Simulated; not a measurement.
One change: `CO[SiH2]O[SiH3]` becomes `[SiH3]O[SiH2]BS`.

PBE0-D4/def2-TZVP geometries, multiplicity 1. Each molecule was computed in one conformer, which needn't be the lowest.

```csv
property,`CO[SiH2]O[SiH3]`
HOMO–LUMO gap (ωB97M-V/def2-TZVPP) / eV,12.65
HOMO energy (PBE0/def2-TZVPP) / eV,-8.48
HOMO energy (PBE/def2-TZVPP) / eV,-6.94
LUMO energy (PBE0/def2-TZVPP) / eV,0.11
"ideal-gas entropy at 298 K and 1 bar (rigid rotor, harmonic PBE0-D4/def2-TZVP) / J/(mol·K)",397
LUMO energy (B3LYP/def2-TZVPP) / eV,-0.10
```

(1) What does the change do to each property? (Estimate.)

Results:

(1) Computed: 
```csv
property,`[SiH3]O[SiH2]BS`,shift
HOMO–LUMO gap (ωB97M-V/def2-TZVPP) / eV,10.36,-2.29
HOMO energy (PBE0/def2-TZVPP) / eV,-8.05,0.43
HOMO energy (PBE/def2-TZVPP) / eV,-6.82,0.12
LUMO energy (PBE0/def2-TZVPP) / eV,-1.81,-1.92
"ideal-gas entropy at 298 K and 1 bar (rigid rotor, harmonic PBE0-D4/def2-TZVP) / J/(mol·K)",402,5
LUMO energy (B3LYP/def2-TZVPP) / eV,-1.96,-1.86
```

With PBE0 the HOMO rises by 0.43 eV and the LUMO falls by 1.92 eV, so the gap narrows by about 2.35 eV. PBE moves the HOMO by 0.12 eV and ωB97M-V by 0.67 eV. The zero-point energy changes by -52.5 kJ/mol with -3 modes. Modes under 60 cm⁻¹, often nearly free rotors, make the harmonic entropy too high.

B3LYP here is the variant with VWN-RPA as its local correlation; programs differ in this.

Wall times of runs on species here (12 to 13 atoms): PBE0-D4/def2-TZVPP single point (2 runs), 4 to 4.4 s each; B97M-V/def2-TZVPP single point (2 runs), 12 to 13 s each; wB97M-V/def2-TZVPP single point (2 runs), 16 to 17 s each; PBE0-D4/def2-TZVP relaxation (2 runs), 37 s to 2.4 min each; PBE0-D4/def2-TZVP vibrational analysis (2 runs), 3.3 to 3.4 min each. They ran on 4 threads of Arm Neoverse V1. The hosts were shared, and the program was a development build.
